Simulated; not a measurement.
Reactions of `FC#C[TeH]`.

Gas-phase electronic energies from the program, PBE0-D4/def2-TZVP geometries. CCSD(T)/CBS adds triple-zeta CCSD(T) − MP2 to the extrapolated MP2 energy (def2 sets, frozen cores). This one scheme is used for every species. Elements past krypton have def2 core potentials. For Ge, Te outer-core shells are correlated without core-valence functions, which leaves a few kJ/mol of doubt a bond. Scalar relativity is left out up to krypton. One conformer a species, not always the lowest.

Task: Order these by ΔE at CCSD(T)/CBS, lowest first. (Best estimate.)
A. `FC#C[TeH]` + `O=C[BH][GeH3]` → `O=CB[TeH]` + `FC#[C][GeH3]`
B. `FC#C[TeH]` + `OC[SiH2]F` → `OC[SiH2][TeH]` + `FC#CF`
C. `FC#C[TeH]` + `[OH][Al]([F])[F]` → `[OH][Al]([F])[TeH]` + `FC#CF`
D. `FC#C[TeH]` + `CCC1=NC1` → `[TeH]C1=NC1` + `CCC#CF`
E. `FC#C[TeH]` + H₂S → `SC#C[TeH]` + H–F

Result: A (-1.37 eV), E (-1.16 eV), D (+0.01 eV), C (+2.13 eV), B (+2.23 eV).

Largest T1 diagnostic: 0.018, for `O=C[BH][GeH3]`.

Wall-clock times of runs on species here: PBE0-D4/def2-TZVP vibrational analysis (14 runs), 1.2 s to 3.1 min each. They ran on 2 to 4 threads of various AMD EPYC, Arm Neoverse and Intel Xeon processors (where recorded). Some shared hosts; development build.
